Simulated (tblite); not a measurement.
Species: C4H6BBrN2.
SMILES with atom numbers: `[CH3:1][C:2]#[N+:3][B@-:4]([CH3:5])([Br:6])[C:7]#[N:8]` (hydrogens: H9, H10, H11 on C1; H12, H13, H14 on C5)
Bond orders are those of one Lewis drawing.

Computed with GFN2-xTB (tblite), gas phase: L-BFGS steps from a force-field or distance-geometry start until the largest atomic force falls under 0.01 eV/Å.

Step 32: E = -619.0257 eV
```
atom  x, y, z in Å  |  force x, y, z in eV/Å
C1      1.3107    0.3420   -2.4971    0.008  -0.002  -0.008
C2      0.6207    0.3129   -1.2578    0.004  -0.004  -0.006
N3      0.0556    0.2799   -0.2581    0.022  -0.016   0.008
B4     -0.7470    0.2428    0.9929   -0.001   0.013   0.016
C5     -0.8941   -1.3051    1.4855   -0.005   0.009  -0.002
Br6    -2.5113    1.0893    0.4161    0.017  -0.001  -0.010
C7     -0.0174    1.1770    1.9986   -0.034  -0.040  -0.046
N8      0.5162    1.8691    2.7396    0.012   0.020   0.042
H9      1.9795    1.2024   -2.5289   -0.013   0.026   0.004
H10     0.5879    0.4135   -3.3109    0.000   0.011  -0.010
H11     1.8970   -0.5700   -2.6127   -0.004  -0.017  -0.005
H12    -1.9393   -1.5775    1.6152    0.010  -0.006   0.014
H13    -0.4668   -1.9970    0.7597   -0.022  -0.012   0.023
H14    -0.3923   -1.4798    2.4356    0.005   0.020  -0.022
```

Step 33: E = -619.0258 eV
```
atom  x, y, z in Å  |  force x, y, z in eV/Å
C1      1.3106    0.3423   -2.4965    0.007   0.001  -0.016
C2      0.6226    0.3117   -1.2562    0.009  -0.003  -0.017
N3      0.0581    0.2780   -0.2562    0.025  -0.011   0.005
B4     -0.7444    0.2420    0.9936   -0.033  -0.004   0.008
C5     -0.8945   -1.3059    1.4855   -0.007   0.014  -0.002
Br6    -2.5095    1.0892    0.4139    0.024  -0.003  -0.009
C7     -0.0178    1.1772    1.9989    0.000  -0.001  -0.008
N8      0.5151    1.8726    2.7377   -0.009  -0.007   0.017
H9      1.9780    1.2038   -2.5293   -0.010   0.018   0.008
H10     0.5865    0.4148   -3.3091   -0.002   0.009  -0.008
H11     1.8966   -0.5697   -2.6146   -0.002  -0.010  -0.002
H12    -1.9399   -1.5768    1.6156    0.005  -0.003   0.018
H13    -0.4697   -1.9989    0.7594   -0.015  -0.011   0.020
H14    -0.3925   -1.4807    2.4351    0.009   0.012  -0.014
```

Step 34: E = -619.0260 eV
```
atom  x, y, z in Å  |  force x, y, z in eV/Å
C1      1.3113    0.3420   -2.4964    0.003   0.004  -0.022
C2      0.6247    0.3096   -1.2553    0.010   0.000  -0.030
N3      0.0597    0.2765   -0.2557    0.022  -0.008   0.009
B4     -0.7431    0.2422    0.9935   -0.054  -0.020  -0.010
C5     -0.8947   -1.3055    1.4854   -0.008   0.015  -0.002
Br6    -2.5092    1.0890    0.4132    0.030  -0.003  -0.011
C7     -0.0183    1.1776    1.9983   -0.009  -0.020  -0.018
N8      0.5135    1.8720    2.7383    0.011   0.022   0.045
H9      1.9763    1.2057   -2.5293   -0.004   0.004   0.011
H10     0.5859    0.4159   -3.3078   -0.005   0.004  -0.007
H11     1.8970   -0.5701   -2.6176    0.000   0.004   0.001
H12    -1.9396   -1.5760    1.6167   -0.007   0.002   0.022
H13    -0.4723   -2.0004    0.7601   -0.004  -0.008   0.014
H14    -0.3919   -1.4790    2.4344    0.015   0.004  -0.001
```

**Question.** Estimate the geometry and energy of step 35. (The exact step hangs on the optimiser's Hessian estimate; all steps are aligned on step 34, rigid shifts and turns removed.)

**Answer.** E = -619.0262 eV, largest force 0.065 eV/Å
```
atom  x, y, z in Å  |  force x, y, z in eV/Å
C1      1.3118    0.3421   -2.4967   -0.005   0.008  -0.018
C2      0.6269    0.3079   -1.2546    0.006   0.000  -0.024
N3      0.0629    0.2742   -0.2544    0.020  -0.004   0.001
B4     -0.7423    0.2414    0.9939   -0.054  -0.022  -0.029
C5     -0.8953   -1.3055    1.4854   -0.009   0.009   0.003
Br6    -2.5072    1.0887    0.4113    0.029  -0.002  -0.015
C7     -0.0189    1.1775    1.9982    0.031   0.032   0.039
N8      0.5120    1.8738    2.7381   -0.024  -0.025  -0.004
H9      1.9746    1.2078   -2.5292    0.002  -0.010   0.010
H10     0.5845    0.4174   -3.3064   -0.004   0.000  -0.007
H11     1.8971   -0.5702   -2.6203    0.001   0.017   0.000
H12    -1.9402   -1.5751    1.6182   -0.014   0.004   0.027
H13    -0.4753   -2.0023    0.7608    0.002  -0.006   0.005
H14    -0.3912   -1.4782    2.4335    0.018  -0.004   0.011
```

The energy changes by -0.0002 eV. The first-order estimate −F·Δx gives -0.0003 eV and the mean of the old and new forces, exact on a quadratic surface, -0.0002 eV. The step makes an angle of 72° with the force vector and moves no atom by more than 0.004 Å.

The cost below is that of the whole relaxation. Time: 0.68 s of wall time. Hardware: Arm Neoverse V1, one thread, shared host with 32 logical CPUs at a one-minute load of 20.
